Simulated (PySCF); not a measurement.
**Removal energies of Fl from EOM-IP-GCCSD**

Reference: closed-shell Fl, [Rn] 5f14 6d10 7s2 7p2; 7p1/2 filled at m_j = -1/2, +1/2; one electron is removed. Calculated with PySCF 2.14, two-component X2C-1e with screened spin-orbit coupling, dyall-v3z with one added diffuse shell each of s, p, d, f type (31s30p21d14f, 324 functions); frozen [Xe] 4f14 5d10 5f14; the 294 highest virtual spinors dropped; of the others 110 kept and the rest restored at second order. No Breit or QED terms. Binding energies in eV.

```json
{"level": "6d3/2", "Koopmans": "23.851", "second order": "21.144", "EOM-CCSD": "22.233"}
{"level": "6d5/2", "Koopmans": "18.918", "second order": "16.796", "EOM-CCSD": "17.667"}
{"level": "7s1/2", "Koopmans": "18.014", "second order": "17.240", "EOM-CCSD": "17.557"}
{"level": "7p1/2", "Koopmans": "8.478", "second order": "7.977", "EOM-CCSD": "8.302"}
```

In EOM-CCSD the overlap with the one-orbital guess is low for 6d3/2 (weight 0.89). That can mean mixing with two-hole, one-particle states, where second order and EOM-CCSD lose accuracy, or only a rotation among the degenerate components of the shell; the terms of those configurations are not listed.

Where second order misses EOM-CCSD by more than 1 eV, it overshoots the relaxation and correlation of that hole or particle, which higher orders damp.

Timing: the PySCF run behind this needed 23 s (wall time) on 8 threads of Intel Xeon Platinum 8488C. The host was shared with other jobs, which can slow a run. Work shared with other runs, such as the integrals, isn't counted.
